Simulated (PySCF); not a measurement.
Compound: In(PH3)Me3, C3H12InP.
Structure used (PBE0-D3(BJ)/def2-SVP), in Å, numbered top down from 1:
```xyz
17
C3H12InP angstrom
In     0.0025    0.0202   -0.6525
P     -0.0026   -0.0532    2.2353
H      0.6292    0.9698    2.9932
H      0.5694   -1.1528    2.9307
H     -1.2389   -0.0380    2.9360
C      2.1782    0.0217   -0.8407
H      2.4592   -0.0170   -1.9053
H      2.6267   -0.8530   -0.3457
H      2.6176    0.9353   -0.4119
C     -1.0895    1.9044   -0.8001
H     -1.1948    2.1879   -1.8595
H     -0.5564    2.7206   -0.2890
H     -2.1012    1.8204   -0.3748
C     -1.0840   -1.8639   -0.8518
H     -2.0543   -1.8260   -0.3334
H     -0.5037   -2.7104   -0.4544
H     -1.2860   -2.0669   -1.9158
```

The closed-shell ground state was solved at several levels (PySCF, density fitting, gas phase). Atoms past krypton carry effective core potentials; spin–orbit coupling is left out.

| level | basis functions | HOMO (eV) | LUMO (eV) | gap (eV) | dipole (D) |
| --- | --- | --- | --- | --- | --- |
| PBE0/def2-SVPD | 212 | -6.69 | -0.18 | 6.51 | 2.98 |
| KT2/pcSseg-1 (def2-TZVP on In) | 185 | -5.55 | -0.81 | 4.74 | 2.98 |

Problem. What might PBE0/pcSseg-1 (def2-TZVP on In) (185 basis functions) give for the same quantities?

Solution. HOMO -6.62 eV, LUMO 0.11 eV, gap 6.73 eV, dipole 3.03 D.

Problem. Over all these levels, which gives the widest orbital gap and which the narrowest?

Solution. PBE0/pcSseg-1 (def2-TZVP on In) (global hybrid, 25 % exact exchange) has the widest, 6.73 eV, and KT2/pcSseg-1 (def2-TZVP on In) (GGA) the narrowest, 4.74 eV. The two share the basis. From the narrowest to the widest the HOMO moves by -1.07 eV and the LUMO by +0.92 eV.

Problem. How far do the dipole and the HOMO energy spread over the levels?

Solution. The dipole runs from 2.98 to 3.03 D (mean 3.00 D) and the HOMO from -6.69 to -5.55 eV.

Wall time of the runs with 17 atoms in the input: PBE0/pcSseg-1 In:def2-TZVP NMR shielding, 34 s; KT2/pcSseg-1 In:def2-TZVP NMR shielding, 38 s; TDDFT PBE0/def2-SVPD, 48 s. They ran on one thread of Arm Neoverse V1. Each time covers all that its run computed. The hosts were shared with other jobs, which can slow a run.
